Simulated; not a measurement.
Neutral lithium, 3 electrons, occupied as [He] 2s0.5 3s0.5 (fractional occupations, a model configuration).

Method: Dirac Kohn-Sham, PBE, spin-unpolarised, spherical densities, finite nucleus; Fermi nuclear charge, rms radius 2.444 fm; computed with a radial shooting solver on a logarithmic mesh with Libxc functionals.

Energy parts (eV):
total: -201.327
kinetic: 200.126
electron-nucleus: -457.445
Hartree: 103.417
exchange-correlation: -47.425

Orbitals (lengths in bohr, moments of r in powers of bohr):
orbital	occ.	eigenvalue (eV)	<r^2>
1s1/2	2	-54.3113	0.4645
2s1/2	0.5	-4.0422	15.54
3s1/2	0.5	-0.8883	143.3

The highest occupied level is 3s1/2 at -0.888 eV. The density falls to 0.001 e/bohr^3 at r = 3.40 bohr. The electron density at the nucleus is 14.02 e/bohr^3.

Timing: the run behind this needed 0.04 s (wall time) on one thread of Arm Neoverse V2. The host was shared with other jobs.
